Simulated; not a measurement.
Reactions of `[CH3][In]([CH3])[O][SiH3]`.

Gas-phase electronic energies from the program, PBE0-D4/def2-TZVP geometries. CCSD(T)/CBS adds triple-zeta CCSD(T) − MP2 to the extrapolated MP2 energy (def2 sets, frozen cores). This one scheme is used for every species, atoms too. For atomizations the MP2-based limit and the directly extrapolated one differ by several kJ/mol either way, and by 10 to 25 for some Ge, Se and Sn compounds, so smaller differences from it don't rank the levels. DFT in def2-TZVPP. B3LYP here is the variant with VWN-RPA as its local correlation; programs differ in this. No spin–orbit coupling; open shells (•) take unrestricted orbitals. Spin–orbit coupling would lower the free atoms: a little for C, O, Si; strongly for In. def2 core potentials past Kr. Bonds to Ge, I, In, Ti, Zn are less sure, by a few kJ/mol each and by 10 to 20 or more in all where they break to atoms, as the def2 sets lack core-valence functions. Scalar relativity is left out up to krypton. One conformer a species, not always the lowest.

```csv
reaction,CCSD(T)/CBS(def2) (eV)
`[CH3][In]([CH3])[O][SiH3]` + `Cl[SiH2][GeH3]` → `[CH3][InH][O][SiH3]` + `C[SiH](Cl)[GeH3]`,-0.17
`[CH3][In]([CH3])[O][SiH3]` + `F[SiH2][O][ZnH]` → `[CH3][In]([F])[O][SiH3]` + `C[SiH2][O][ZnH]`,0.85
`[CH3][In]([CH3])[O][SiH3]` → 2 C• + 9 H• + In• + O• + Si•,49.75
`[CH3][In]([CH3])[O][SiH3]` + `COB(O)F` → `[CH3][In]([CH3])[F]` + `COB(O)O[SiH3]`,?
`[CH3][In]([CH3])[O][SiH3]` + `NN` → `CNN` + `[CH3][InH][O][SiH3]`,0.59
`[CH3][In]([CH3])[O][SiH3]` + `CC1=CC(C(F)(F)F)=[O+][Ti-]([F])([F])([F])[O]1` → `CC1=CC(C(F)(F)F)=[O+][In-]([CH3])([CH3])[O]1` + `[F][Ti]([F])([F])[O][SiH3]`,-0.68
`[CH3][In]([CH3])[O][SiH3]` + `CC(O)Cl` → `OC(Cl)C[SiH3]` + `[CH3][In]([CH3])[OH]`,1.24
`[CH3][In]([CH3])[O][SiH3]` + `[NH2][InH2]` → `C[NH][InH2]` + `[CH3][InH][O][SiH3]`,?
`[CH3][In]([CH3])[O][SiH3]` + `N[SiH2]I` → `[CH3][In]([CH3])[I]` + `N[SiH2]O[SiH3]`,-1.29
`[CH3][In]([CH3])[O][SiH3]` + NH₃ → `[CH3][In]([NH2])[O][SiH3]` + CH₄,?
```

Problem. Fill in the missing values. (Estimate.)

Solution. The calculation gave: `[CH3][In]([CH3])[O][SiH3]` + `COB(O)F` → `[CH3][In]([CH3])[F]` + `COB(O)O[SiH3]`: +0.09 eV; `[CH3][In]([CH3])[O][SiH3]` + `[NH2][InH2]` → `C[NH][InH2]` + `[CH3][InH][O][SiH3]`: +0.78 eV; `[CH3][In]([CH3])[O][SiH3]` + NH₃ → `[CH3][In]([NH2])[O][SiH3]` + CH₄: -0.35 eV.

Largest T1 diagnostic: 0.022, for `[F][Ti]([F])([F])[O][SiH3]`.

Wall times of runs on species here (4 to 23 atoms): PBE0-D4/def2-TZVPP single point (26 runs), 0.25 to 9.5 s each on 2 to 11 threads, plus one NVIDIA H100 GPU for 5 of the runs; PBE0-D4/def2-TZVP relaxation (26 runs), 0.85 s to 1.8 min each on 2 to 11 threads, plus one NVIDIA H100 GPU for 8 of the runs; CCSD(T)/def2-TZVPP single point (24 runs), 0.55 s to 10 min each on 2 to 11 threads, plus one NVIDIA H100 GPU for 7 of the runs; PBE0-D4/def2-TZVP vibrational analysis (23 runs), 1.7 s to 3.5 min each on 2 to 4 threads, plus one NVIDIA H100 GPU for 5 of the runs. They ran on various AMD EPYC and Arm Neoverse processors (where recorded). Some hosts and some GPUs were shared, so the times are rough. The program was a development build.
